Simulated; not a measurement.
Program: an electronic-structure code.

Input:

```yaml
crystal:
  periodic: [false, false, false]
  atoms:
    - { symbol: O, position_ang: [-0.326318, 1.574775, -1.087836] }
    - { symbol: Si, position_ang: [0.689987, 0.602945, -0.175336] }
    - { symbol: Si, position_ang: [-0.671771, -1.177986, 0.522146] }
    - { symbol: F, position_ang: [0.261442, -2.176519, 1.424768] }
    - { symbol: H, position_ang: [0.043864, 2.377113, -1.474835] }
    - { symbol: H, position_ang: [1.851891, 0.098271, -0.972709] }
    - { symbol: H, position_ang: [1.252343, 1.329475, 1.006395] }
    - { symbol: H, position_ang: [-1.80712, -0.714738, 1.369646] }
    - { symbol: H, position_ang: [-1.205719, -1.959535, -0.629339] }
basis:
  gaussian: { orbitals: def2-SVP }
hamiltonian:
  xc: b3lyp
  dispersion: d4
neb:
  order_check: false
  images: 9
  f_tol: 0.03
  max_iterations: 8
  optimiser: lbfgs
  climbing: immediate
  final_atoms:
    - { symbol: O, position_ang: [-0.08569469, 1.85061, -0.89465347] }
    - { symbol: Si, position_ang: [0.78947755, 0.68772368, -0.06076238] }
    - { symbol: Si, position_ang: [-0.64886542, -1.09817105, 0.49168329] }
    - { symbol: F, position_ang: [0.21040779, -2.28258514, 1.22680437] }
    - { symbol: H, position_ang: [-0.41294467, 1.61565956, -1.77082689] }
    - { symbol: H, position_ang: [1.94900032, 0.17360736, -0.85619214] }
    - { symbol: H, position_ang: [1.30233779, 1.35422772, 1.16523602] }
    - { symbol: H, position_ang: [-1.73819551, -0.67054094, 1.41683278] }
    - { symbol: H, position_ang: [-1.27692417, -1.67673019, -0.73522157] }
  initial_path:
    images:
      - { positions_ang: [[-0.326318, 1.574775, -1.087836], [0.689987, 0.602945, -0.175336], [-0.671771, -1.177986, 0.522146], [0.261442, -2.176519, 1.424768], [0.043864, 2.377113, -1.474835], [1.851891, 0.098271, -0.972709], [1.252343, 1.329475, 1.006395], [-1.80712, -0.714738, 1.369646], [-1.205719, -1.959535, -0.629339]] }
      - { positions_ang: [[-0.30155544, 1.61117643, -1.04965732], [0.67497241, 0.61132308, -0.15644397], [-0.67750706, -1.17949989, 0.52122904], [0.269386, -2.19224016, 1.40298902], [0.05164109, 2.30349216, -1.54188873], [1.83098941, 0.13172694, -0.97010058], [1.24826704, 1.32727711, 1.0276264], [-1.79579205, -0.72360092, 1.3782897], [-1.21180241, -1.93585375, -0.62914356]] }
      - { positions_ang: [[-0.27679287, 1.64757785, -1.01147865], [0.65995782, 0.61970117, -0.13755193], [-0.68324312, -1.18101378, 0.52031208], [0.27733, -2.20796132, 1.38121004], [0.05941819, 2.22987133, -1.60894246], [1.81008782, 0.16518287, -0.96749217], [1.24419109, 1.32507922, 1.0488578], [-1.7844641, -0.73246384, 1.3869334], [-1.21788583, -1.9121725, -0.62894811]] }
      - { positions_ang: [[-0.25203031, 1.68397928, -0.97329997], [0.64494323, 0.62807925, -0.1186599], [-0.68897917, -1.18252767, 0.51939512], [0.285274, -2.22368248, 1.35943106], [0.06719528, 2.15625049, -1.67599619], [1.78918623, 0.19863881, -0.96488375], [1.24011513, 1.32288132, 1.0700892], [-1.77313615, -0.74132675, 1.3955771], [-1.22396924, -1.88849125, -0.62875267]] }
      - { positions_ang: [[-0.22726775, 1.72038071, -0.93512129], [0.62992864, 0.63645733, -0.09976786], [-0.69471523, -1.18404156, 0.51847816], [0.293218, -2.23940365, 1.33765208], [0.07497237, 2.08262965, -1.74304992], [1.76828463, 0.23209475, -0.96227534], [1.23603918, 1.32068343, 1.0913206], [-1.76180819, -0.75018967, 1.4042208], [-1.23005266, -1.86481, -0.62855723]] }
      - { positions_ang: [[-0.20250518, 1.75678214, -0.89694261], [0.61491405, 0.64483541, -0.08087583], [-0.70045129, -1.18555545, 0.5175612], [0.301162, -2.25512481, 1.3158731], [0.08274946, 2.00900881, -1.81010365], [1.74738304, 0.26555069, -0.95966692], [1.23196322, 1.31848554, 1.112552], [-1.75048024, -0.75905259, 1.4128645], [-1.23613607, -1.84112874, -0.62836178]] }
      - { positions_ang: [[-0.17914308, 1.77554771, -0.89648479], [0.64982675, 0.65341307, -0.07685314], [-0.69013411, -1.16807857, 0.51238562], [0.28301116, -2.26061687, 1.29805935], [-0.01638936, 1.93033896, -1.8022483], [1.7877065, 0.24716202, -0.93897196], [1.24603813, 1.32563398, 1.1230888], [-1.7480233, -0.74135026, 1.41365815], [-1.24429369, -1.80824903, -0.64973374]] }
      - { positions_ang: [[-0.15578099, 1.79431328, -0.89602696], [0.68473945, 0.66199072, -0.07283045], [-0.67981694, -1.15060169, 0.50721004], [0.26486032, -2.26610894, 1.28024561], [-0.11552819, 1.85166911, -1.79439294], [1.82802995, 0.22877336, -0.91827701], [1.26011305, 1.33278241, 1.13362561], [-1.74556635, -0.72364793, 1.41445181], [-1.25245131, -1.77536932, -0.6711057]] }
      - { positions_ang: [[-0.13241889, 1.81307886, -0.89556913], [0.71965215, 0.67056837, -0.06880776], [-0.66949977, -1.13312481, 0.50203445], [0.24670948, -2.27160101, 1.26243186], [-0.21466702, 1.77299926, -1.78653759], [1.86835341, 0.21038469, -0.89758205], [1.27418796, 1.33993085, 1.14416241], [-1.7431094, -0.7059456, 1.41524547], [-1.26060893, -1.74248961, -0.69247766]] }
      - { positions_ang: [[-0.10905679, 1.83184443, -0.8951113], [0.75456485, 0.67914603, -0.06478507], [-0.65918259, -1.11564793, 0.49685887], [0.22855864, -2.27709307, 1.24461811], [-0.31380584, 1.69432941, -1.77868224], [1.90867687, 0.19199603, -0.8768871], [1.28826288, 1.34707928, 1.15469922], [-1.74065245, -0.68824327, 1.41603913], [-1.26876655, -1.7096099, -0.71384961]] }
      - { positions_ang: [[-0.08569469, 1.85061, -0.89465347], [0.78947755, 0.68772368, -0.06076238], [-0.64886542, -1.09817105, 0.49168329], [0.21040779, -2.28258514, 1.22680437], [-0.41294467, 1.61565956, -1.77082689], [1.94900032, 0.17360736, -0.85619214], [1.30233779, 1.35422772, 1.16523602], [-1.73819551, -0.67054094, 1.41683278], [-1.27692417, -1.67673019, -0.73522157]] }
  spring: -5.0
```

Run as:

```bash
$ dft run input.yaml --threads 1 --pin off --max-ram 2048MiB --backend cpu --events-out ev --progress --plain --runs-dir out
```

What happens when this is run?

The input was rejected before any iteration.

```
Error: invalid value for `neb.spring`: must be finite and > 0; got -5 eV/Å²
```

Time and hardware: the B3LYP-D4/def2-SVP path search behind this (9 atoms in its input) lasted 0.03 s of wall time on one thread of Intel Xeon Platinum 8488C (Sapphire Rapids). The host was shared, so the time is rough. The program was a development build.
